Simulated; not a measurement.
Reactions of `OC[CH2][GeH3]`.

Computed with an electronic-structure code on PBE0-D4/def2-TZVP structures; ΔE is electronic, products minus reactants. CCSD(T)/CBS is the MP2 limit (def2-TZVPP, def2-QZVPP) plus CCSD(T) − MP2 in def2-TZVPP, frozen cores. This one scheme is used for every species. Functionals use def2-TZVPP. Open shells (•) are unrestricted, without spin–orbit coupling. For As, Ge outer-core shells are correlated without core-valence functions, which leaves a few kJ/mol of doubt a bond. Scalar relativity is left out up to krypton. Each species was taken in one conformer, which may not be the lowest.

| reaction | ωB97M-V (kJ/mol) | CCSD/CBS(def2) (kJ/mol) | PBE0-D4 (kJ/mol) | CCSD(T)/CBS(def2) (kJ/mol) |
| --- | --- | --- | --- | --- |
| `OC[CH2][GeH3]` → `[CH2][CH2][GeH3]`• + `[OH]`• | 406 | 398 | 393 | 410 |
| `OC[CH2][GeH3]` + `CSSC` → `CS[S][GeH3]` + `CCCO` | -62 | -61 | -64 | -60 |
| `OC[CH2][GeH3]` + `N[SiH](F)Cl` → `F[SiH](Cl)[NH][GeH3]` + `CCO` | -28 | -27 | -26 | -27 |
| `OC[CH2][GeH3]` → `[CH2]` (triplet) + `O[CH2][GeH3]` | 458 | 447 | 453 | 458 |
| `OC[CH2][GeH3]` + `C=C[SiH](F)O[SiH3]` → `C=C[SiH](F)[GeH3]` + `OCCO[SiH3]` | 180 | 190 | 166 | 187 |
| `OC[CH2][GeH3]` + `[AsH3]` → `OCC[AsH2]` + GeH₄ | 15 | 18 | 15 | 17 |
| `OC[CH2][GeH3]` + `CN[SiH3]` → `[SiH3]N[CH2][GeH3]` + `CCO` | 4 | 6 | 3 | 5 |
| `OC[CH2][GeH3]` → `[GeH2]` + `CCO` | 142 | 149 | 156 | 154 |
| `OC[CH2][GeH3]` + `BNC=C` → `B[N]([GeH3])C=C` + `CCO` | -14 | -15 | -11 | -16 |
| `OC[CH2][GeH3]` + `S[SiH2]S` → `OCS[SiH2]S` + `[CH3][GeH3]` | -7 | 1 | -12 | -4 |

Largest T1 diagnostic: 0.013, for `BNC=C`.

Wall-clock times of runs on species here (2 to 13 atoms): PBE0-D4/def2-TZVPP single point (25 runs), 0.35 to 13 s each on 2 to 4 threads, plus one NVIDIA H100 GPU for 3 of the runs; PBE0-D4/def2-TZVP vibrational analysis (20 runs), 1.9 s to 9.3 min each on 2 to 4 threads, plus one NVIDIA H100 GPU for 2 of the runs. They ran on various AMD EPYC, Arm Neoverse and Intel Xeon processors (where recorded). Some hosts and some GPUs were shared, and the program was a development build.
